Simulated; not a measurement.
Ti, septet (another spin typed on purpose, not shown lowest).

The program was given this input:
Input:
```yaml
crystal:
  periodic: [false, false, false]
  atoms:
    - {symbol: Ti, position_ang: [0.00000000, 0.00000000, 0.00000000]}
basis:
  gaussian:
    orbitals: STO-3G
hamiltonian:
  xc: blyp
magnetization: {spin_polarized: true, initial_magnetization: 6}
```

Problem. What does this run give for the total energy, <S^2>?

Solution. 
| Quantity | Result |
|---|---|
| total energy | -838.825849 Ha |
| <S^2> | 12.000 |
